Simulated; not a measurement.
Several starts with the same atoms were relaxed. [HBF]+, bonded H–B–F in every start. Multiplicity 1 throughout.

Calculation: frozen-core MP2/def2-TZVP, restricted.

```
      start  first stationary point     final structure  point group  ΔE (kcal/mol)
-  --------  ----------------------  ------------------  -----------  -------------
A  bent 120                 minimum  same bonds, linear          C∞v            0.0
B  bent 150                 minimum  same bonds, linear          C∞v            0.0
C   bent 90                 minimum  same bonds, linear          C∞v            0.0
D    linear                 minimum  same bonds, linear          C∞v            0.0
```

ΔE is the electronic energy of the final structure above the lowest one found. Bonds are judged by distance (1.2 times the sum of covalent radii, 1.32 for bridging hydrogen, 1.5 where pieces are held stiffly; atoms across a flat four-ring of two O, N, S or halogen bridges, and doubly bridged s-block atoms, are not joined). A few starts can't show that the lowest structure is among them.
